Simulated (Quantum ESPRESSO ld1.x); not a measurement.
Po III, 82 electrons, occupied as [Xe] 4f14 5d9.5 6s2 6p2.5 (fractional occupations, a model configuration).

All-electron calculation, Dirac Kohn-Sham, PBE, spin-unpolarised, spherical densities, point nucleus; open shells fill j = l - 1/2 first. Program: ld1.x of Quantum ESPRESSO 7.5.

Energy parts (eV):
total: -605355
kinetic: 711585
electron-nucleus: -1536203
Hartree: 230323
exchange-correlation: -11059

Orbitals (lengths in bohr, moments of r in powers of bohr; <r^-3> diverges for s and p1/2; r(max) is where P^2 peaks):
orbital	occ.	eigenvalue (eV)	<r^2>	<r^-3>	r(max)	small-component weight
1s1/2	2	-93135.3	0.0003352	-	0.009468	1.03e-01
2s1/2	2	-16810.3	0.005014	-	0.05545	2.40e-02
2p1/2	2	-16156.3	0.003516	-	0.04041	2.40e-02
2p3/2	4	-13699.3	0.004695	25470	0.04836	2.10e-02
3s1/2	2	-4094.94	0.03246	-	0.1561	8.09e-03
3p1/2	2	-3799.78	0.02944	-	0.1452	8.04e-03
3p3/2	4	-3247.72	0.03573	6076	0.1612	7.15e-03
3d3/2	4	-2767.06	0.02715	1070	0.1250	7.04e-03
3d5/2	6	-2650.53	0.02885	863.6	0.1293	6.80e-03
4s1/2	2	-968.208	0.1545	-	0.3500	2.82e-03
4p1/2	2	-839.378	0.1562	-	0.3472	2.72e-03
4p3/2	4	-702.412	0.1866	1516	0.3793	2.38e-03
4d3/2	4	-493.646	0.1921	244.0	0.3696	2.17e-03
4d5/2	6	-468.096	0.2024	192.3	0.3793	2.09e-03
4f5/2	6	-196.598	0.2160	43.54	0.3325	1.73e-03
4f7/2	8	-190.618	0.2221	41.16	0.3369	1.70e-03
5s1/2	2	-191.788	0.7327	-	0.7537	7.92e-04
5p1/2	2	-146.402	0.8282	-	0.7864	7.04e-04
5p3/2	4	-119.116	1.004	298.6	0.8613	5.95e-04
5d3/2	4	-54.9979	1.490	34.45	0.9783	4.10e-04
5d5/2	5.5	-51.4726	1.591	26.57	1.007	3.86e-04
6s1/2	2	-34.4740	4.286	-	1.751	1.50e-04
6p1/2	2	-23.9181	5.822	-	1.991	1.09e-04
6p3/2	0.5	-20.5871	7.173	35.86	2.214	8.86e-05

The highest occupied level is 6p3/2 at -20.587 eV. The density falls to 0.001 e/bohr^3 at r = 3.97 bohr. Summed over all electrons, <r^2> = 52.65 bohr^2, which gives a Langevin (diamagnetic) susceptibility term of -41.7 x 10^-6 cm^3/mol.

Run on one thread of a shared host, so times are rough (Intel(R) Xeon(R) Processor @ 2.60GHz): 0.74 s of CPU time, 0.77 s wall, 28 iterations on 2131 mesh points.
